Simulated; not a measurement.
Worked example: the step energy

An elementary step of CH$_{6}$BFO, closed shell (CH₄O ([CH3][OH]) + BH₂F ([BH2][F]) → CH₅BO ([BH2][O][CH3]) + HF; B–F, H–O broken or loosened, B–O, F–H formed or tightened). “Start” and “end” are the PBE0-D4/def2-TZVP structures reached by relaxing down either side of its saddle point, with the molecules still in contact.

Computed with an electronic-structure code (basis: def2-TZVPP and def2-QZVPP); correlated methods freeze the cores.

Energies in eV:

| quantity | end | start |
| --- | --- | --- |
| Hartree–Fock, triple zeta (X = 3) | -6543.82139 | -6543.89212 |
| Hartree–Fock, quadruple zeta (X = 4) | -6544.14458 | -6544.19901 |
| MP2 correlation, X = 3 | -21.57206 | -21.68008 |
| MP2 correlation, X = 4 | -23.29428 | -23.38393 |
| CCSD(T) correlation, X = 3 | -23.12405 | -23.24116 |

Question: Work out the step energy at the basis limit: extrapolate Hartree–Fock as E(X) = E∞ + A exp(−7.88 √X) and the MP2 correlation as E(X) = E∞ + B X^−2.97 (the exponents that Neese and Valeev fitted for def2-TZVPP and QZVPP), then add CCSD(T) − MP2 in triple zeta.

Answer: Each step is linear, so take the differences first (end − start): Hartree–Fock 0.07073 (X = 3) and 0.05443 (X = 4); MP2 correlation 0.10802 and 0.08965; CCSD(T) correlation 0.11711.
Two points give E∞ = E(4) + w [E(4) − E(3)], with w = 1/(exp(7.88 (2 − √3)) − 1) = 0.1377 for Hartree–Fock and w = 1/((4/3)^2.97 − 1) = 0.7407 for the correlation.
Hartree–Fock: 0.05443 + 0.1377 × (-0.01630) = 0.0522 eV.
MP2 correlation: 0.08965 + 0.7407 × (-0.01837) = 0.0760 eV.
CCSD(T) − MP2: 0.11711 − 0.10802 = 0.0091 eV.
Sum: 0.0522 + 0.0760 + 0.0091 = 0.1373 eV, or 3.17 kcal/mol. Plain CCSD(T) in triple zeta gives 0.1878 eV, so the larger basis shifts the result by -0.0505 eV.

No T1 diagnostic of these runs exceeds 0.013.

The step is the kind of ligand exchange by which a precursor binds to a hydroxyl group, or is hydrolysed, in atomic layer deposition of oxides.

Labels in which every atom is bracketed show which atoms are joined, not bond orders.

For scale, one of the runs: CCSD(T)/def2-TZVPP, 208 basis functions, launched by `dft run in.yaml --threads 4 --pin off --events-out ev --progress --plain --max-ram 9574MiB`. The run took 44 s on 4 CPU threads of an AMD EPYC 7R43 (shared host), with 3.1 GiB of host memory at its peak.
